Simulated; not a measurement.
Candidate structures and what became of them. TiF4. Multiplicity 1 throughout.

Calculation: PBE0/def2-TZVP, restricted as run.

```
                                          start                                                                               first stationary point          final structure  point group  ΔE (kcal/mol)
-  --------------------------------------------  ---------------------------------------------------------------------------------------------------  -----------------------  -----------  -------------
A                                 square planar  first-order saddle (D4h; square planar; against the end: sorted bond angles differing by up to 71°)  same bonds, tetrahedral           Td            0.0
B                        trigonal monopyramidal                                                                                              minimum  same bonds, tetrahedral           Td            0.0
C                                   tetrahedral                                                                                              minimum  same bonds, tetrahedral           Td            0.0
D  square pyramidal with the centre at the apex  first-order saddle (D4h; square planar; against the end: sorted bond angles differing by up to 70°)  same bonds, tetrahedral           Td            0.0
E                                        seesaw                                                                                              minimum  same bonds, tetrahedral           Td            0.0
```

A symmetric start tends to keep its symmetry and may stop on a saddle point; such points were followed down their imaginary modes. ΔE is the electronic energy of the final structure above the lowest one found. Bonds are judged by distance (1.2 times the sum of covalent radii, 1.32 for bridging hydrogen, 1.5 where pieces are held stiffly; atoms across a flat four-ring of two O, N, S or halogen bridges, and doubly bridged s-block atoms, are not joined). A few starts can't show that the lowest structure is among them.
